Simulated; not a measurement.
Results of a calculation; reference values are marked as such.
Re IV, 72 electrons, occupied as [Kr] 4d10 4f14 5s1 5p6 5d5 (not the ground configuration). Level of theory: scalar-relativistic Kohn-Sham, Wu-Cohen GGA, spin-unpolarised, spherical densities, finite nucleus; Fermi nuclear charge, rms radius 5.3698 fm (a radial shooting solver on a logarithmic mesh with Libxc functionals).

X-ray form factor f0, the Fourier transform of the density (f0(0) = 72):

| sin(theta)/lambda (1/angstrom) | f0 (electrons) |
|---|---|
| 0.05 | 71.321 |
| 0.1 | 69.408 |
| 0.15 | 66.580 |
| 0.2 | 63.223 |
| 0.25 | 59.675 |
| 0.3 | 56.173 |
| 0.4 | 49.759 |
| 0.5 | 44.294 |
| 0.6 | 39.633 |
| 0.8 | 32.023 |
| 1 | 26.155 |
| 1.25 | 20.969 |
| 1.5 | 17.694 |
| 2 | 13.995 |

Cost: the calculation behind this took 0.15 s (wall time) on one thread (processor not recorded).
